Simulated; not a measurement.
Values are calculated unless marked as measured or tabulated.
The uranium ion U84+, 8 electrons, occupied as [He] 2s2 2p4. Level of theory: scalar-relativistic Kohn-Sham, BLYP, spin-unpolarised, spherical densities, finite nucleus; Fermi nuclear charge, rms radius 5.8571 fm (a radial shooting solver on a logarithmic mesh with Libxc functionals).

Unscreened Slater integrals over Kohn-Sham orbitals (eV). Empty in this configuration: 3s.

integral,value
"F0(2p,2p)",477.66
"F2(2p,2p)",224.96
"F0(2p,2s)",453.47
"G1(2p,2s)",263.18
"F0(2p,1s)",653.53
"G1(2p,1s)",124.91
"F0(2p,3s)",234.84
"G1(2p,3s)",25.406
"F0(2s,2s)",439.30
"F0(2s,1s)",628.98
"G0(2s,1s)",68.774
"F0(2s,3s)",231.97
"G0(2s,3s)",20.751
"F0(1s,1s)",1917.4
"F0(1s,3s)",276.65
"G0(1s,3s)",16.154
"F0(3s,3s)",180.05

Derived for the open shells (J is the average intra-shell exchange parameter used in DFT+U). 2p: J = F2/5 = 44.99 eV.

Cost: the run behind this took 0.07 s of wall time on one thread (processor not recorded).
